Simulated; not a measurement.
The flerovium ion Fl25+, configuration [Xe] 4f14 5d(3/2: 4, 5/2: 5) 5f(5/2: 6, 7/2: 4) 6s2 (not the ground configuration). Method: Dirac Kohn-Sham, BLYP, spin-unpolarised, spherical densities, finite nucleus; Fermi nuclear charge, rms radius 6.1 fm (estimated from 0.836 A^(1/3) + 0.57 fm); computed with a radial shooting solver on a logarithmic mesh with Libxc functionals.

Normalised radial functions P(r) = r R(r) (large component), r in bohr:

```
   r/bohr * 5p1/2, o 5p3/2, + 5f5/2 (the largest magnitude, 1.83, reaches the edge; | marks zero, & curves that meet)
 0.001005                             & *
 0.001319                             & *
 0.001731                             & *
 0.002272                             &  *
 0.002982                             +o  *
 0.003946                             +o  *
 0.005179                             + o  *
 0.006798                             +  o   *
 0.008923                             +   o   *
  0.01171                             +    o  *
  0.01537                             +      o *
  0.02034                             +       &
   0.0267                             +    *  o
  0.03505                             *+    o
    0.046                      *      |o+
  0.06038                  *    o     |  +
  0.07989                  o*         |     +
   0.1049                    o       *|        +
   0.1376                             | o         &
   0.1807                             |            &  *
   0.2371                             |    * +     o
   0.3138             *           + o |
   0.4118  *      o   +               |
   0.5406    o  &                     |
   0.7096           + o     *         |
   0.9314                   +    o  * |
    1.232                          + o*
    1.617                            +&
    2.123                             &
```

5p1/2: eigenvalue -1317.2 eV, 3 radial nodes at r = 0.0343, 0.107, 0.254 bohr, <r> = 0.438 bohr, 90 % of the charge inside 0.620 bohr. 5p3/2: eigenvalue -1064.9 eV, 3 radial nodes at r = 0.0477, 0.133, 0.304 bohr, <r> = 0.518 bohr, 90 % of the charge inside 0.729 bohr. 5f5/2: eigenvalue -659.08 eV, 1 radial node at r = 0.286 bohr, <r> = 0.599 bohr, 90 % of the charge inside 0.875 bohr.

Run time: the calculation behind this took 0.23 s of wall time on one thread (processor not recorded).
